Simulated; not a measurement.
Valence configurations of Sg I (all share [Rn]). All-electron calculation, scalar-relativistic Kohn-Sham, r2SCAN, spin-polarised, spherical densities, finite nucleus; open shells are filled with parallel spins first (spin-orbit coupling, left out, can overturn this in heavy ions); meta-GGA in the generalised Kohn-Sham scheme; Fermi nuclear charge, rms radius 5.97 fm (estimated from 0.836 A^(1/3) + 0.57 fm). Program: a radial shooting solver on a logarithmic mesh with Libxc functionals. Energies are relative to 5f14 6d4 7s2; eigenvalues in eV for spin up.

valence,E (eV),moment (Bohr magnetons),e(5f),e(6d),e(7p),e(7s)
5f14 6d4 7s2,0.000,4,-30.084,-4.674,-,-7.859
5f14 6d4.5 7s1.5,0.310,5,-29.311,-4.430,-,-7.856
5f14 6d3.5 7s2 7p0.5,1.887,4,-31.895,-5.876,-1.863,-8.787
5f14 6d4 7s1 7p1,3.582,6,-31.859,-6.393,-2.426,-9.515
5f14 6d3 7s2 7p1,4.018,4,-33.673,-6.999,-2.501,-9.647
5f14 6d2 7s2 7p2,8.994,4,-37.192,-9.077,-3.623,-11.205
5f13.5 6d4 7s2 7p0.5,15.180,5,-34.861,-6.527,-1.866,-9.047
5f13 6d5 7s2,26.843,6,-35.924,-5.843,-,-8.288
5f12.5 6d5 7s2 7p0.5,44.404,7,-40.834,-7.799,-1.872,-9.505
5f12 6d4 7s2 7p2,71.625,8,-49.596,-12.239,-3.747,-12.463

NIST lists [Rn] 5f14 6d4 7s2 as the ground configuration; this level of theory agrees among the configurations tried. The energies are those of spherical high-spin densities, not of single terms.

Time and hardware: 10 timed runs behind this needed 0.24 to 0.28 s of wall time each (median 0.27 s), on one thread (processor not recorded).
